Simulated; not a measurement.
I4+, 49 electrons, occupied as [Kr] 4d10 5s2 5p1. All-electron calculation, scalar-relativistic Kohn-Sham, BLYP, spin-polarised, spherical densities, finite nucleus; open shells are filled with parallel spins first (spin-orbit coupling, left out, can overturn this in heavy ions); Fermi nuclear charge, rms radius 4.75 fm. Program: a radial shooting solver on a logarithmic mesh with Libxc functionals.

Normalised radial functions P(r) = r R(r), r in bohr:

```
   r/bohr * 4d up, o 5s down, + 5p down (the largest magnitude, 1.15, reaches the edge; | marks zero, & curves that meet)
0.0009447                             &o
   0.0011                             &o
  0.00127                             &o
 0.001479                             &o
 0.001708                             &o
 0.001988                             &o
 0.002314                             &o
 0.002673                             &o
 0.003112                             & o
 0.003594                             & o
 0.004183                             & o
 0.004831                             & o
 0.005624                             & o
 0.006548                             &  o
 0.007562                             &  o
 0.008803                             &  o
  0.01017                             *+ o
  0.01184                             *+ o
  0.01378                             *+ o
  0.01591                             *+ o
  0.01853                             * +o
  0.02139                             * &
  0.02491                             |*&
    0.029                             |& +
  0.03349                             o* +
  0.03898                            o|*  +
  0.04502                           o | * +
  0.05241                          o  |  *+
  0.06053                         o   |   &
  0.07047                        o    |   +*
  0.08203                        o    |  +   *
  0.09474                         o   | +     *
   0.1103                          o  |+        *
   0.1274                            &|           *
   0.1483                          +  | o           *
   0.1726                        +    |    o         *
   0.1994                       +     |      o       *
   0.2321                       +     |      o     *
    0.268                       +     |      o  *
    0.312                          +  |   o*
   0.3604                            *&
   0.4195                     *  o    |   +
   0.4884              *     o        |       +
    0.564        *         o          |         +
   0.6566    *              o         |         +
   0.7583  *                    o     |      +
   0.8828   *                         o  +
    1.028      *                   +  |       o
    1.187          *         +        |             o
    1.382              +*             |                  o
    1.596           +       *         |                    o
    1.858          +            *     |                   o
    2.163           +              *  |               o
    2.498              +            * |           o
    2.908                  +         *|       o
    3.358                      +      *   o
    3.909                         +   * o
    4.515                           + *o
    5.256                            +&
    6.119                             &
    7.067                             &
    8.227                             &
    9.501                             &
    11.06                             &
```

4d up: eigenvalue -94.849 eV, 1 radial node at r = 0.353 bohr, <r> = 0.914 bohr, 90 % of the charge inside 1.39 bohr. 5s down: eigenvalue -56.995 eV, 4 radial nodes at r = 0.0338, 0.134, 0.358, 0.877 bohr, <r> = 1.78 bohr, 90 % of the charge inside 2.55 bohr. 5p down (empty): eigenvalue -44.162 eV, 3 radial nodes at r = 0.119, 0.361, 0.948 bohr, <r> = 2.04 bohr, 90 % of the charge inside 2.94 bohr.

The run behind this took 0.42 s of wall time on one thread (processor not recorded).
